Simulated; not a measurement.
Cs4+, configuration [Kr] 4d9 5s2 5p3 4f1 (not the ground configuration).

Method: Dirac Kohn-Sham, LDA (Slater exchange, Perdew-Wang correlation), spin-unpolarised, spherical densities, finite nucleus; open shells fill j = l - 1/2 first; Fermi nuclear charge, rms radius 4.8041 fm; computed with a radial shooting solver on a logarithmic mesh with Libxc functionals.

Energy parts (eV):
| part | energy |
|---|---|
| total | -211618.74 |
| kinetic | 225303.83 |
| electron-nucleus | -512341.71 |
| Hartree | 80446.56 |
| exchange-correlation | -5027.42 |

Orbitals (lengths in bohr, moments of r in powers of bohr; r(max) is where P^2 peaks):
| orbital | occ. | eigenvalue (eV) | r(max) | <1/r> | <r^2> | small-component weight |
|---|---|---|---|---|---|---|
| 1s1/2 | 2 | -35782.22 | 0.01680 | 59.34 | 0.0009266 | 4.11e-02 |
| 2s1/2 | 2 | -5655.486 | 0.09512 | 13.91 | 0.01479 | 8.85e-03 |
| 2p1/2 | 2 | -5326.575 | 0.07270 | 13.90 | 0.01089 | 8.89e-03 |
| 2p3/2 | 4 | -4974.726 | 0.07769 | 12.73 | 0.01217 | 8.41e-03 |
| 3s1/2 | 2 | -1214.183 | 0.2730 | 4.984 | 0.1023 | 2.66e-03 |
| 3p1/2 | 2 | -1076.487 | 0.2593 | 4.900 | 0.09696 | 2.60e-03 |
| 3p3/2 | 4 | -1009.006 | 0.2703 | 4.610 | 0.1048 | 2.47e-03 |
| 3d3/2 | 4 | -766.1594 | 0.2182 | 4.472 | 0.08703 | 2.35e-03 |
| 3d5/2 | 6 | -751.8011 | 0.2214 | 4.398 | 0.08929 | 2.32e-03 |
| 4s1/2 | 2 | -266.8489 | 0.6416 | 2.046 | 0.5415 | 7.99e-04 |
| 4p1/2 | 2 | -217.2189 | 0.6547 | 1.941 | 0.5853 | 7.37e-04 |
| 4p3/2 | 4 | -203.1831 | 0.6790 | 1.846 | 0.6305 | 6.94e-04 |
| 4d3/2 | 4 | -122.0925 | 0.7120 | 1.620 | 0.7807 | 5.56e-04 |
| 4d5/2 | 5 | -119.7291 | 0.7202 | 1.597 | 0.7995 | 5.45e-04 |
| 5s1/2 | 2 | -67.3133 | 1.488 | 0.8188 | 2.939 | 1.85e-04 |
| 5p1/2 | 2 | -53.5283 | 1.623 | 0.7348 | 3.592 | 1.54e-04 |
| 5p3/2 | 1 | -51.2486 | 1.683 | 0.7057 | 3.844 | 1.45e-04 |
| 4f5/2 | 1 | -33.1813 | 0.8562 | 1.019 | 2.109 | 2.42e-04 |
| 4f7/2 | 0 | -32.9998 | 0.8620 | 1.012 | 2.137 | 2.39e-04 |

The highest occupied level is 4f5/2 at -33.181 eV. The density falls to 0.001 e/bohr^3 at r = 3.41 bohr. The electron density at the nucleus is 2.951e+05 e/bohr^3.

The calculation behind this took 0.18 s (wall time) on one thread (processor not recorded).
